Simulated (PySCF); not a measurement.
## `C#[N]->[Fe](<-[C-]#[O+])(<-[C-]#[O+])(<-[C-]#[O+])<-[C-]#[O+]`, C₅HFeNO₄

Geometry (Å), atoms numbered from 1 in this order:
```xyz
12

Fe    0.0021    0.0029   -0.2861
N    -0.0052   -0.0163    1.5292
C    -0.0128   -0.0276    2.6809
H    -0.0168   -0.0350    3.7348
C     0.0032    0.0232   -2.0436
O     0.0015    0.0369   -3.1898
C     1.8106    0.0020   -0.3449
O     2.9509    0.0014   -0.4557
C    -0.9007    1.5699   -0.3323
O    -1.4700    2.5594   -0.4292
C    -0.8982   -1.5643   -0.3690
O    -1.4647   -2.5524   -0.4944
```

Method: GIAO mPW1PW91/def2-SVP (def2-TZVP on Fe) magnetisability, rotational g tensor and spin-rotation constants, non-relativistic, gas phase (PySCF 2.14.0). Geometry: GFN2-xTB.

**Question.** Give the nuclear spin-rotation constants along the inertial axes (H = +C I·J) beside the isotropic shieldings.

**Answer.** Rotational constants 0.9449, 0.8318, 0.8301 GHz. A star marks the isotopologue with that one atom substituted, in its own axes.
| atom | isotope | Caa (kHz) | Cbb (kHz) | Ccc (kHz) | mean (kHz) | σ (ppm) |
| --- | --- | --- | --- | --- | --- | --- |
| N2 | 14N | 0.004 | 0.165 | 0.164 | 0.111 | 21.2 |
| H4 | 1H | 0.034 | -0.101 | -0.100 | -0.056 | 27.9 |
| Fe1 | 57Fe* | 0.933 | 0.950 | 0.947 | 0.944 | -3479.8 |
| C3 | 13C* | 0.083 | 0.333 | 0.332 | 0.249 | 63.7 |
| C5 | 13C* | 0.092 | 0.532 | 0.531 | 0.385 | -41.7 |
| O6 | 17O* | -0.116 | -0.440 | -0.440 | -0.332 | -88.7 |

For the geometry as given, no vibrational averaging.

Cost: the PySCF run behind this (12 atoms in its input) took 93 s (wall time) on one thread of Arm Neoverse N1, with a peak memory of 1.2 GiB. The host was shared with other jobs.
